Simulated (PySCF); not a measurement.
NICS in isomers of C5H7NO2.

NICS is the negative of the GIAO shielding at a point without a nucleus: at the ring centre (0) and 1 Å above and below it (1); zz is the component along the ring normal. Level: GIAO PBE0/pcSseg-1 (PySCF, non-relativistic, gas phase) on the GFN2-xTB geometries, one conformer each. Atom numbers follow the mapped SMILES.

Task: Order these rings by mean NICS(1)zz, lowest (most negative) first (ppm).
A. ring C3–C6–C7–O8 in `[CH3:1][O:2][C@@:3]1([C:4]#[N:5])[CH2:6][CH2:7][O:8]1`
B. ring C3–C4–C5–C6–O8 in `[CH3:1][NH:2][c:3]1[cH:4][cH:5][c:6]([OH:7])[o:8]1`
C. ring C3–N4–C5–O6–C7 in `[CH3:1][O:2][c:3]1[n:4][cH:5][o:6][c:7]1[CH3:8]`
D. ring C3–C4–C5–C6–O8 in `[CH3:1][O:2][c:3]1[cH:4][cH:5][c:6]([NH2:7])[o:8]1`
E. ring C6–C7–C8 in `[NH2:1][C:2](=[O:3])[C:4](=[O:5])[CH:6]1[CH2:7][CH2:8]1`
F. ring C4–C5–C6–N7–O8 in `[CH3:1][O:2][CH2:3][c:4]1[cH:5][cH:6][n:7][o:8]1`
G. ring C2–O3–C4–O5–C6 in `[CH3:1][C@@H:2]1[O:3][CH2:4][O:5][C@H:6]1[C:7]#[N:8]`

Result: F (-28.4), C (-24.8), E (-23.6), D (-19.3), B (-18.0), G (-7.8), A (3.3).

```tsv
SMILES	ring	NICS(0)	NICS(1)	NICS(1)zz	HOMA	rms pucker (Å)	ring atoms with four or more neighbours
COCc1ccno1	5-membered ring with N and O; formal bonds all aromatic	-11.6	-11.3	-28.4	0.62	0.00	0
COc1ncoc1C	5-membered ring with N and O; formal bonds all aromatic	-11.8	-9.8	-24.8	0.49	0.00	0
NC(=O)C(=O)C1CC1	3-membered carbocycle; formal bonds all single	-44.6	-7.9	-23.6	–	0.00	3
COc1ccc(N)o1	5-membered ring with O; formal bonds all aromatic	-11.7	-8.0	-19.3	0.25	0.00	0
CNc1ccc(O)o1	5-membered ring with O; formal bonds all aromatic	-11.2	-7.6	-18.0	0.20	0.00	0
C[C@@H]1OCO[C@H]1C#N	5-membered ring with 2 O; formal bonds all single	-10.6	-3.8	-7.8	–	0.15	3
CO[C@@]1(C#N)CCO1	4-membered ring with O; formal bonds all single	-1.5	0.3	3.3	–	0.00	3
```

NICS(0) gives another order. The isotropic NICS(1) gives another order. Over the 4 rings with a HOMA value its correlation coefficient with NICS(1)zz is -1.00. HOMA uses Krygowski's 1993 parameters; it is left out where a ring has a four-coordinate atom, a triple bond, no multiple bond or a kind of bond without parameters. NICS(1) and NICS(1)zz are means over the two faces.

Time and hardware: 7 timed runs behind this (PBE0/pcSseg-1 NMR shielding; inputs of 15 atoms) took 16 to 69 s of wall time each (median 24 s), on one thread of various Arm Neoverse and Intel Xeon processors (where recorded). Some hosts were shared, so the times are rough.
